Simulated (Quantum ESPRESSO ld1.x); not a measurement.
Results of a calculation; reference values are marked as such.
Md+, 100 electrons, occupied as [Rn] 5f12.5 7s1 7p0.5 (fractional occupations, a model configuration). Code: ld1.x of Quantum ESPRESSO 7.5. Model: scalar-relativistic Kohn-Sham, LDA (Slater exchange, Perdew-Zunger correlation), spin-polarised, spherical densities, point nucleus; open shells are filled with parallel spins first.

Normalised radial functions P(r) = r R(r), r in bohr:

r	5f up
0.001133	0.0000
0.001572	0.0000
0.002183	0.0000
0.00303	0.0000
0.004207	0.0000
0.005839	0.0000
0.008106	0.0001
0.01125	0.0004
0.01562	0.0012
0.02169	0.0037
0.0301	0.0110
0.04179	0.0303
0.05801	0.0765
0.08053	0.1712
0.1118	0.3265
0.1552	0.4998
0.2154	0.5508
0.2991	0.3027
0.4151	-0.2537
0.5763	-0.8274
0.8	-1.0538
1.111	-0.8890
1.542	-0.5659
2.14	-0.2871
2.971	-0.1159
4.124	-0.0348
5.725	-0.0067
7.948	-0.0007
11.03	0.0000
15.32	0.0000

5f up: eigenvalue -16.788 eV, 1 radial node at r = 0.363 bohr, <r> = 1.06 bohr, 90 % of the charge inside 1.70 bohr.

Time and hardware: the run behind this took 1.2 s of wall time on one thread (processor not recorded).
